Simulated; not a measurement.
Spin states of MoF6, started from a rough parent molecule geometry. Each multiplicity (1, 3) was relaxed separately from this start (or a copy with other small noise):

```xyz
7

Mo    -0.0076    -0.0389    -0.0057
F      1.0396    -0.4275    -1.3248
F     -1.0643     0.4622     1.3473
F     -1.0968     0.7348    -1.1520
F     -0.8366    -1.5099    -0.1758
F      0.8816     1.5043     0.1753
F      1.0840    -0.7251     1.1358
```

Charge 0. Energies are electronic, without zero-point terms. Runs at multiplicity 5 are not shown (unconverged, doubtful or too high), so this orders the listed states alone. The multiplicity alone is fixed; the spatial state is the one that the search reached.

Question: Which multiplicity is lowest with PBE0/def2-TZVP with def2 ECPs (unrestricted), and by how much?

Answer: Singlet < triplet. The singlet lies lowest; the triplet follows 78.9 kcal/mol above it.

```csv
state,ΔE (kcal/mol),<S²>,point group,bonding,Hessian
singlet,0.0,0.00,Oh,"same bonds, octahedral",minimum
triplet,78.9,2.01,C2,"same bonds, six-coordinate with largest angles of 165° and 163°",minimum
```

- singlet: distances Mo1–F2 1.817 Å, Mo1–F3 1.817 Å, Mo1–F4 1.817 Å, Mo1–F5 1.817 Å, Mo1–F6 1.817 Å, Mo1–F7 1.817 Å; angles at Mo1 90, 90, 90, 90, 90, 90, 90, 90, 90, 90, 90, 90, 180, 180, 180°.
- triplet: distances Mo1–F2 1.808 Å, Mo1–F3 1.808 Å, Mo1–F4 1.828 Å, Mo1–F5 2.040 Å, Mo1–F6 1.828 Å, Mo1–F7 2.041 Å; angles at Mo1 58, 83, 83, 84, 84, 91, 92, 92, 98, 99, 105, 105, 163, 163, 165°.

Spin–orbit coupling is left out, which matters for heavy atoms.
